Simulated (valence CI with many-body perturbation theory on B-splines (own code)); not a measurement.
E1 line list for Bk15+

Level of theory: valence CI with perturbative core correlation (CI+MBPT): four valence electrons over a frozen Dirac-Fock core [Xe] 4f14 5d10, radial functions for each j: 7 s, 7 p, 7 d, 7 f, 4 g, 2 h, with the one-electron correlation potential Σ1, the two-electron term Σ2, the three-electron term Σ3, Breit, model QED; selected CI, second order for the rest, scaled by the run's own slope (own B-spline code, finite nucleus).

No measured spectrum was set against this ion. As an estimate, terms of the open shell hold to a few per cent of their energy, and close levels can change places; configurations with another count of f electrons can be misplaced by thousands of cm⁻¹. Among the levels kept, up to 290 cm⁻¹ of a level comes from second order outside the variational space, and about a tenth of that is noise between levels of different J, which matters for small intervals.

Lines 201 to 250 of 547 in falling wavelength, among levels below 58.710 eV, chosen from the strongest by gf and those to the six lowest levels. Wavelengths and rates use the calculated energies, so an error of 2000 cm⁻¹ moves a line at 430.9 Å by 0.86 % and its rate by three times that or more. Electric multipoles are in the length gauge, E1 and E2 with the static RPA response of the core. Weak lines are less certain than strong ones. Lines between different terms over intervals too small for the method are left out, as are lines whose strength nearly cancels. Where a level lies close to another of its J and parity, the split of strength between their lines is uncertain. The highest levels of a list are the least certain.

Levels are named by their leading jj configuration (3d3/2^4 stands for four electrons in 3d with j = 3/2), which in mixed levels can hold well under half, so a name can repeat and another be missing. Letters in brackets count levels of one name in rising energy.

```tsv
λ vac (Å)	Upper	Lower	A (s⁻¹)	S (a.u.)
430.9	(5f5/2 5f7/2 6s 6p1/2) J=5 [a]	(5f7/2 6s^2 6p1/2) J=4	6.25e+07	2.72e-02
430.9	(5f5/2 5f7/2 6s 6p3/2) J=3 [a]	(5f7/2 6s^2 6p3/2) J=4	7.01e+08	1.94e-01
430.7	(5f5/2 5f7/2 6s 6p3/2) J=5 [b]	(5f7/2 6s^2 6p3/2) J=4	1.10e+08	4.76e-02
430.3	(5f7/2^2 6s 6p1/2) J=5 [a]	(5f5/2 5f7/2 6s^2) J=4	1.42e+08	6.15e-02
430.0	(5f5/2 5f7/2 6s 6p3/2) J=6 [b]	(5f7/2 6s^2 6p3/2) J=5	2.36e+08	1.20e-01
429.9	(5f5/2^2 5f7/2 6s) J=6 [c]	(5f5/2 5f7/2 6s^2) J=6	1.35e+08	6.90e-02
429.0	(5f5/2 5f7/2 6s 6p1/2) J=4 [c]	(5f5/2^2 6s^2) J=4	1.01e+08	3.54e-02
428.9	(5f7/2 6s 6p1/2^2) J=3	(5f7/2 6s^2 6p1/2) J=3	6.16e+08	1.68e-01
428.6	(5f5/2 5f7/2 6s 6p1/2) J=2 [b]	(5f5/2^2 6s^2) J=2	1.29e+08	2.51e-02
428.5	(5f7/2 6s 6p1/2 6p3/2) J=4 [c]	(5f7/2 6s^2 6p3/2) J=4	9.73e+08	3.40e-01
428.1	(5f5/2^2 5f7/2 6s) J=5 [b]	(5f7/2^2 6s^2) J=4	1.37e+08	5.85e-02
428.0	(5f5/2 6s 6p1/2 6p3/2) J=3 [c]	(5f5/2 6s^2 6p3/2) J=3	6.64e+08	1.80e-01
428.0	(5f5/2^2 5f7/2 6s) J=2 [a]	(5f5/2 5f7/2 6s^2) J=1	2.56e+08	4.95e-02
427.4	(5f5/2 5f7/2 6s 6p3/2) J=4 [a]	(5f7/2 6s^2 6p3/2) J=3	8.16e+07	2.83e-02
427.2	(5f5/2 5f7/2 6s 6p3/2) J=3 [b]	(5f7/2 6s^2 6p3/2) J=4	4.13e+08	1.11e-01
427.1	(5f5/2 5f7/2 6s 6p1/2) J=4 [b]	(5f7/2 6s^2 6p1/2) J=4	4.28e+07	1.48e-02
426.3	(5f7/2^2 6s 6p1/2) J=5 [b]	(5f7/2^2 6s^2) J=6	3.35e+08	1.41e-01
425.8	(5f5/2 5f7/2 6s 6p3/2) J=5 [b]	(5f7/2 6s^2 6p3/2) J=5	1.75e+08	7.35e-02
425.8	(5f5/2^2 6s 6p1/2) J=2 [a]	(5f5/2 6s^2 6p1/2) J=2	9.90e+07	1.89e-02
425.5	(5f5/2 6s 6p1/2 6p3/2) J=4 [c]	(5f5/2 6s^2 6p3/2) J=4	9.09e+08	3.11e-01
425.5	(5f5/2^2 6s 6p3/2) J=1 [b]	(5f5/2 6s^2 6p3/2) J=1	4.09e+08	4.67e-02
425.0	(5f5/2 6s 6p1/2 6p3/2) J=2 [d]	(5f5/2 6s^2 6p3/2) J=1	7.30e+08	1.38e-01
424.9	(5f5/2 5f7/2 6s 6p1/2) J=5 [c]	(5f5/2^2 6s^2) J=4	4.62e+08	1.92e-01
424.8	(5f5/2 5f7/2 6s 6p1/2) J=4 [b]	(5f7/2 6s^2 6p1/2) J=3	2.80e+08	9.54e-02
424.6	(5f7/2^2 6s 6p1/2) J=3 [b]	(5f5/2 5f7/2 6s^2) J=2	1.15e+08	3.04e-02
423.7	(5f7/2 6s 6p1/2 6p3/2) J=4 [c]	(5f7/2 6s^2 6p3/2) J=5	4.41e+08	1.49e-01
423.4	(5f5/2^2 6s 6p3/2) J=1 [a]	(5f5/2 6s^2 6p3/2) J=2	6.63e+08	7.46e-02
422.8	(5f5/2 5f7/2 6s 6p1/2) J=4 [d]	(5f5/2^2 6s^2) J=4	1.90e+08	6.39e-02
422.3	(5f5/2 5f7/2 6s 6p1/2) J=5 [d]	(5f5/2 5f7/2 6s^2) J=5	1.42e+08	5.79e-02
421.8	(5f7/2^2 6s 6p1/2) J=6	(5f7/2^2 6s^2) J=6	1.93e+08	9.29e-02
421.2	(5f7/2 6s 6p1/2 6p3/2) J=4 [c]	(5f7/2 6s^2 6p3/2) J=3	2.86e+08	9.48e-02
420.3	(5f5/2 5f7/2^2 6s) J=6 [a]	(5f5/2 5f7/2 6s^2) J=6	2.27e+08	1.08e-01
420.1	(5f5/2 5f7/2 6s 6p3/2) J=4 [b]	(5f7/2 6s^2 6p3/2) J=5	9.26e+07	3.05e-02
419.7	(5f7/2 6s 6p1/2 6p3/2) J=4 [b]	(5f5/2 6s^2 6p3/2) J=3	3.40e+08	1.12e-01
419.4	(5f5/2^2 6s 6p3/2) J=3 [b]	(5f5/2 6s^2 6p3/2) J=4	2.10e+08	5.35e-02
419.1	(5f5/2^2 5f7/2 6s) J=7 [a]	(5f5/2 5f7/2 6s^2) J=6	8.04e+07	4.39e-02
419.0	(5f5/2^2 5f7/2 6s) J=6 [a]	(5f5/2 5f7/2 6s^2) J=5	1.69e+08	7.99e-02
419.0	(5f5/2 5f7/2 6s 6p1/2) J=3 [b]	(5f5/2^2 6s^2) J=4	3.51e+07	8.91e-03
418.9	(5f5/2^2 6s 6p3/2) J=3 [b]	(5f5/2 6s^2 6p3/2) J=2	1.57e+08	4.00e-02
418.8	(5f7/2 6s 6p1/2 6p3/2) J=2 [b]	(5f5/2 6s^2 6p3/2) J=1	7.43e+08	1.35e-01
418.6	(5f5/2 6s 6p1/2 6p3/2) J=1 [b]	(6s^2 6p1/2 6p3/2) J=2	2.25e+09	2.44e-01
418.6	(5f5/2^2 5f7/2 6s) J=6 [b]	(5f5/2 5f7/2 6s^2) J=5	4.81e+07	2.26e-02
418.0	(5f5/2 5f7/2 6s 6p1/2) J=4 [e]	(5f5/2^2 6s^2) J=4	7.33e+07	2.38e-02
417.1	(5f7/2^2 6s 6p1/2) J=4 [b]	(5f5/2 5f7/2 6s^2) J=3	2.56e+08	8.25e-02
416.9	(5f5/2 5f7/2 6s 6p3/2) J=2	(5f7/2 6s^2 6p3/2) J=3	3.55e+08	6.35e-02
416.5	(5f7/2 6s 6p1/2 6p3/2) J=3 [b]	(5f5/2 6s^2 6p3/2) J=2	4.03e+08	1.00e-01
416.3	(5f5/2^2 6s 6p3/2) J=1 [b]	(5f5/2 6s^2 6p3/2) J=2	3.13e+08	3.35e-02
416.1	(5f5/2^2 6s 6p1/2) J=3 [b]	(5f7/2 6s^2 6p1/2) J=4	8.12e+07	2.02e-02
416.0	(5f7/2^2 6s 6p1/2) J=3 [a]	(5f5/2 5f7/2 6s^2) J=4	3.20e+08	7.97e-02
415.8	(5f5/2 6s 6p1/2 6p3/2) J=2 [d]	(5f5/2 6s^2 6p3/2) J=2	1.02e+09	1.81e-01
```

Timing: the calculation behind this took 5.9 min on one thread of Intel Xeon at 2.3 GHz. The host was shared with other jobs.
